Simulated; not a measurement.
Someone proposes this structure and relaxes it. ClH5O2Si2 (intended: SMILES O[SiH2]O[SiH2]Cl), positions of O1 and Si2 exchanged.

```xyz
10

O     -1.2367    -0.3523     0.3609
Si    -1.7163     1.2317    -0.0989
O     -0.0988    -0.9755    -0.7714
Si     1.3870    -0.1627    -0.4644
Cl     2.8441    -0.8758    -1.7872
H     -1.1372     1.8346     0.4319
H     -0.6845    -0.3423     1.7270
H     -2.4221    -1.2218     0.3635
H      1.8352    -0.4213     0.9136
H      1.2293     1.2854    -0.6748
```
Charge 0, spin multiplicity 1.

Level of theory: PBE0/def2-TZVP, restricted as run.

After 76 energy evaluations the energy has fallen by 360.7 kcal/mol and it rearranges. Against the start: Newly counted as bonds: O1–H7 (1.47 → 0.98 Å), O1–H8 (1.47 → 0.96 Å), Si2–O3 (2.82 → 1.71 Å). The end point (C1): minimum.

Final geometry:
```xyz
10

O     -1.6744    -1.0136     0.1817
Si    -1.5066     1.0409     0.0057
O     -0.1232     0.8277    -0.9754
Si     1.4093     0.4728    -0.6189
Cl     1.4792    -1.4301     0.2615
H     -0.7520     1.0237     1.3585
H     -0.7934    -1.3950     0.3561
H     -2.2631    -1.2816     0.8964
H      2.0032     1.3828     0.3832
H      2.2209     0.3723    -1.8487
```

Another start of this set ends 58.1 kcal/mol lower at this level (the intended structure, SMILES O[SiH2]O[SiH2]Cl; C1). On the way the run lingered on a plateau 3.43 kcal/mol above its end. Bonds are judged by distance (1.2 times the sum of covalent radii, 1.32 for bridging hydrogen, 1.5 where pieces are held stiffly; atoms across a flat four-ring of two O, N, S or halogen bridges, and doubly bridged s-block atoms, are not joined).

The first relaxation and Hessian took very roughly 30 core-minutes.
